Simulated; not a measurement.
Reactions of CH3GaO2Se (`O=C(O)[Se][GaH2]`).

Program: an electronic-structure code. Geometries: PBE0-D4/def2-TZVP. ΔE: electronic, gas phase. CCSD(T)/CBS is the MP2 limit (def2-TZVPP, def2-QZVPP) plus CCSD(T) − MP2 in def2-TZVPP, frozen cores. This one scheme is used for every species, atoms too. For atomizations the MP2-based limit and the directly extrapolated one differ by several kJ/mol either way, and by 10 to 25 for some Ge, Se and Sn compounds, so smaller differences from it don't rank the levels. Functionals use def2-TZVPP. Open shells (•) are unrestricted, without spin–orbit coupling. Spin–orbit coupling would lower the free atoms: a little for C, O; clearly for Ga, Se. For Ga, Se outer-core shells are correlated without core-valence functions, so the limit isn't a true one: a few kJ/mol of doubt a bond, and 10 to 20 or more in all where bonds break to atoms. Scalar relativity is left out up to krypton. One conformer a species, not always the lowest. Close contacts that the SMILES don't draw, and that count in the energies: Ga···O 2.18 Å in `O=C(O)[Se][GaH2]`.

```csv
reaction,CCSD/CBS(def2) (kJ/mol),ωB97X-V (kJ/mol),CCSD(T)/CBS(def2) (kJ/mol)
`O=C(O)[Se][GaH2]` + `C[SiH2]F` → `O=C(O)C[SiH2]F` + `[GaH2][SeH]`,-12,-11,-7
`O=C(O)[Se][GaH2]` → C• + Ga• + 3 H• + 2 O• + Se•,2694,2769,2767
`O=C(O)[Se][GaH2]` + `[NH2][Ga]([F])[F]` → `[F][Ga]([F])[NH][GaH2]` + `O=C(O)[SeH]`,50,50,52
`O=C(O)[Se][GaH2]` + H₂ → `O=C(O)[SeH]` + `[GaH3]`,98,92,105
`O=C(O)[Se][GaH2]` + H₂S → `[SH][GaH2]` + `O=C(O)[SeH]`,13,9,15
`O=C(O)[Se][GaH2]` + `CCO` → `CC[O][GaH2]` + `O=C(O)[SeH]`,54,49,55
```

Largest T1 diagnostic: 0.015, for `O=C(O)[Se][GaH2]`.

Wall times of runs on species here (2 to 11 atoms): PBE0-D4/def2-TZVPP single point (13 runs), 0.05 to 6 s each on 2 to 4 threads; CCSD(T)/def2-QZVPP single point (3 runs), 0.15 to 29 s each on 2 threads; MP2/def2-QZVPP single point (10 runs), 6.5 to 45 s each on 2 to 4 threads; PBE0-D4/def2-TZVP vibrational analysis (12 runs), 0.15 s to 3 min each on 2 to 4 threads. They ran on various AMD EPYC, Arm Neoverse and Intel Xeon processors (where recorded). Some hosts were shared with other jobs. The program was a development build.
